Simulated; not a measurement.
Gas-phase electronic energies from the program, PBE0-D4/def2-TZVP geometries. CCSD(T)/CBS adds triple-zeta CCSD(T) − MP2 to the extrapolated MP2 energy (def2 sets, frozen cores). Functionals use def2-TZVPP. HSE06 is defined as in plane-wave codes. For Ge outer-core shells are correlated without core-valence functions, which leaves a few kJ/mol of doubt a bond. Scalar relativity is left out up to krypton. One conformer a species, not always the lowest.

Consider the cleavage of the Si–Ge bond: `Cl[Si](Cl)(Cl)[GeH2][Si](Cl)(Cl)Cl` + `CC(C)(C)N` → `CC(C)(C)N[Si](Cl)(Cl)Cl` + `Cl[Si](Cl)(Cl)[GeH3]`.

`Cl[Si](Cl)(Cl)[GeH2][Si](Cl)(Cl)Cl`:

```xyz
11

Cl    0.181   -2.512    2.736
Si   -0.128   -1.762    0.863
Cl    1.104   -2.735   -0.435
Cl   -2.060   -2.131    0.329
Ge    0.310    0.570    0.830
Si   -0.055    1.426   -1.352
Cl    0.310    3.434   -1.393
Cl    1.184    0.516   -2.690
Cl   -1.983    1.107   -1.929
H    -0.636    1.274    1.813
H     1.773    0.813    1.228
```

`CC(C)(C)N`:

Cartesian coordinates in Å:
```
C 1.359 0.621 -0.223
C 0.052 -0.120 0.020
C -0.633 -0.416 -1.307
C -0.869 0.729 0.899
N 0.384 -1.405 0.638
H 2.023 0.023 -0.851
H 1.874 0.820 0.722
H 1.180 1.581 -0.713
H -1.565 -0.968 -1.149
H 0.016 -1.021 -1.943
H -0.880 0.509 -1.835
H -1.809 0.204 1.093
H -1.110 1.686 0.427
H -0.395 0.940 1.862
H -0.464 -1.929 0.826
H 0.835 -1.253 1.533
```

`CC(C)(C)N[Si](Cl)(Cl)Cl`:

Z-matrix (Å, degrees):
```
C
C 1 1.522
H 1 1.093 2 111.6
H 1 1.091 2 111.1 3 -121.3
H 1 1.092 2 109.6 3 118.9
C 2 1.527 1 109.9 3 -59.7
C 2 1.524 1 109.6 3 179.3
N 2 1.469 1 109.9 3 61.2
H 6 1.093 2 110.9 1 -60.7
H 6 1.093 2 110.6 1 179.4
H 6 1.092 2 110.6 1 59.7
H 7 1.092 2 110.6 1 61.3
H 7 1.094 2 110.8 1 -179.3
H 7 1.092 2 110.6 1 -59.2
Si 8 1.680 2 131.5 1 -29.2
H 8 1.010 2 112.9 1 166.4
Cl 15 2.046 8 114.2 2 -49.9
Cl 15 2.039 8 114.1 2 71.6
Cl 15 2.038 8 106.0 2 -169.4
```

`Cl[Si](Cl)(Cl)[GeH3]`:

```xyz
8

Cl    1.415    0.859    2.057
Si    0.471    0.962    0.249
Cl   -0.928    2.448    0.344
Cl    1.853    1.478   -1.164
Ge   -0.544   -1.113   -0.288
H    -1.572   -1.455    0.799
H    -1.238   -0.985   -1.650
H     0.543   -2.194   -0.347
```

| level | ΔE (kJ/mol) | difference from CCSD(T)/CBS |
| --- | --- | --- |
| r2SCAN-D4 | -47.9 | 1.6 |
| B97M-V | -54.4 | -4.9 |
| r2SCANh-D4 | -49.0 | 0.5 |
| BHLYP-D4 | -53.1 | -3.6 |
| ωB97X-V | -53.3 | -3.8 |
| ωB97M-V | -54.7 | -5.2 |
| B2PLYP | -49.9 | -0.4 |
| PBE-QIDH | -49.9 | -0.4 |
| PBE | -32.2 | 17.3 |
| BLYP | -38.1 | 11.4 |
| r2SCAN | -47.2 | 2.3 |
| r2SCANh | -48.5 | 1.0 |
| HSE06 | -39.6 | 9.9 |
| CCSD/def2-SVP | -59.1 | -9.6 |
| MP2/def2-TZVPP | -54.1 | -4.6 |
| CCSD/CBS(def2) | -51.3 | -1.8 |
| CCSD(T)/CBS | -49.5 | 0 |

Largest T1 diagnostic among the species: 0.011.

Leaving LDA and LC-ωPBE aside and taking each functional with its dispersion term where it has one, the values, not all of them listed here, spread over 22.6 kJ/mol, from CAM-B3LYP-D4 to PBE-D4. LDA lies −16.3 kJ/mol from PBE without D4. In def2-TZVPP, CCSD(T) changes the Hartree–Fock value by +10.7 kJ/mol (the triples alone add +1.8 kJ/mol) and MP2 changes it by +8.9 kJ/mol. From r2SCAN to r2SCAN0 (25 % exact exchange), in def2-TZVPP and without D4, ΔE moves by −3.2 kJ/mol.

CCSD(T)/CBS has its own doubt, a few kJ/mol and more with outer-core shells, so smaller differences from it don't rank the levels.

Wall-clock times of runs on species here (8 to 19 atoms): PBE-D4/def2-TZVPP single point (4 runs), 3.3 to 16 s each on 4 threads, plus one NVIDIA H100 GPU for 2 of the runs; r2SCAN-D4/def2-TZVPP single point (4 runs), 4 to 14 s each on 4 threads, plus one NVIDIA H100 GPU for 2 of the runs; CCSD(T)/def2-SVP single point (4 runs), 4.6 to 11 s each on 4 threads, plus one NVIDIA H100 GPU for 2 of the runs; B3LYP-D4/def2-TZVPP single point (4 runs), 4.2 to 12 s each on 4 threads, plus one NVIDIA H100 GPU for 2 of the runs; wB97M-V/def2-TZVPP single point (4 runs), 12 to 19 s each on 4 threads, plus one NVIDIA H100 GPU for 2 of the runs; PBE0-D4/def2-TZVP vibrational analysis (3 runs), 3.2 to 5.1 min each on 4 threads, plus one NVIDIA H100 GPU for one of the runs. They ran on AMD EPYC 7R13 or Arm Neoverse V1 (where recorded). Some hosts and some GPUs were shared, and the program was a development build.
